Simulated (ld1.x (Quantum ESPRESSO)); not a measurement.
Scattering properties, TM potential for curium (Cm)

curium, norm-conserving Troullier–Martins (Kleinman–Bylander form), made with ld1.x (Quantum ESPRESSO) 7.5 (PBE, scalar-relativistic). Core [Xe] 4f14 5d10 6s2, reference 5f7 6p6 6d1 7s0 7p0 (charge +2). Waves: 7s (bound, empty): rc 3.15 bohr; 6p (bound): rc 2.15 bohr; 6d (bound): rc 2.50 bohr; 5f (bound): rc 1.45 bohr. Local part: all-electron potential smoothed inside 1.70 bohr (lloc = -1). Core correction: Bessel-smoothed model core inside 0.85 bohr.

The phase is arctan(r·u′/u) with u = r·R(r), unwrapped; energies in Ry, scanned from -5 to 5 Ry. A pole is an energy at which the radial function vanishes at the test radius. The pseudo phase is shifted by a multiple of π to meet the all-electron one at the reference energy, and phase errors are pseudo minus all-electron; the curves can meet again beyond the range given. Levels narrower than the energy grid can be missing from the lists of poles.

| channel | radius (bohr) | reference energy (Ry) | poles, all-electron | poles, pseudo | unbroken range about the reference energy with phases within 0.05 rad | phase error 1 Ry above the reference energy (rad) |
| --- | --- | --- | --- | --- | --- | --- |
| s | 3.42 | -1.17 | 0.08 | -0.60, 0.36 | below -0.7 | -3.077 |
| p | 3.42 | -2.93 | -2.87, 1.49 | -2.87, 1.01, 3.63 | below -0.9 | -0.002 |
| d | 3.42 | -1.07 | -0.62, 3.64 | -0.63, 3.03 | below 0.7 | -0.005 |
| f | 3.42 | -1.52 | -1.49, 1.82 | -1.49, 1.87 | below 3.3 | +0.002 |

Note: ghost states, extra bound levels that the all-electron valence spectrum of the same l lacks: s at -160.6 eV, s at -7.8 eV. A true bound ghost makes a file unfit for plane-wave use.

Phases in the f channel:

| E (Ry) | all-electron | pseudo |
| --- | --- | --- |
| -5.00 | 1.434 | 1.434 |
| -4.74 | 1.430 | 1.430 |
| -4.48 | 1.425 | 1.425 |
| -4.22 | 1.420 | 1.420 |
| -3.96 | 1.415 | 1.415 |
| -3.70 | 1.409 | 1.409 |
| -3.44 | 1.402 | 1.402 |
| -3.18 | 1.394 | 1.394 |
| -2.92 | 1.385 | 1.385 |
| -2.66 | 1.373 | 1.373 |
| -2.40 | 1.360 | 1.360 |
| -2.14 | 1.341 | 1.341 |
| -1.88 | 1.312 | 1.312 |
| -1.62 | 1.196 | 1.196 |
| -1.36 | -1.781 | -1.781 |
| -1.10 | -1.851 | -1.851 |
| -0.84 | -1.907 | -1.907 |
| -0.58 | -1.984 | -1.983 |
| -0.32 | -2.113 | -2.110 |
| -0.06 | -2.378 | -2.369 |
| 0.20 | -3.019 | -2.991 |
| 0.46 | -3.887 | -3.860 |
| 0.72 | -4.307 | -4.292 |
| 0.98 | -4.490 | -4.480 |
| 1.24 | -4.590 | -4.582 |
| 1.50 | -4.655 | -4.647 |
| 1.76 | -4.703 | -4.696 |
| 2.02 | -4.743 | -4.735 |
| 2.28 | -4.780 | -4.771 |
| 2.54 | -4.819 | -4.807 |
| 2.80 | -4.864 | -4.847 |
| 3.06 | -4.924 | -4.898 |
| 3.32 | -5.016 | -4.970 |
| 3.58 | -5.194 | -5.091 |
| 3.84 | -5.663 | -5.356 |
| 4.10 | -6.736 | -6.099 |
| 4.36 | -7.336 | -7.062 |
| 4.62 | -7.547 | -7.434 |
| 4.88 | -7.648 | -7.586 |

Cost: the run behind this took 2.7 s (wall time) on one thread (processor not recorded).
